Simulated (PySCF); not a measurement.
## A small calculation by hand: oscillator strength and radiative lifetime

B(F)2(Cl)(OH2) (BClF2H2O), SMILES FB(F)Cl.O (of its parts, which are bonded in the computed structure), neutral, multiplicity 1.

Geometry: B3LYP-D3(BJ)/def2-SVP.

PySCF 2.14.0 with TDA-CAM-B3LYP/def2-SVPD puts the first singlet state with f over 0.02 at 7.73 eV (vertical), with the transition dipole (-0.334, 0.282, 0.000) in atomic units.

Problem. Find the oscillator strength, the wavelength and the radiative lifetime that this transition would have in vacuum if emission retraced absorption.

Solution. 
|μ|² = 0.1911 au, so |μ| = 1.11 D. ΔE = 7.73/27.211 = 0.2841 hartree. f = (2/3) ΔE |μ|² = 0.036 (the program prints 0.036).
λ = 1239.84/7.73 = 160 nm; ν = 62347 cm⁻¹.
Einstein's coefficient A = 0.6670 ν² f s⁻¹ (ν in cm⁻¹) = 9.4e7 s⁻¹, so τ = 1/A = 11 ns. This state is S2; the lower singlet has f = 0.017. The figure is the radiative limit of this one transition; relaxation, internal conversion, crossing to triplets and a medium change what is measured.
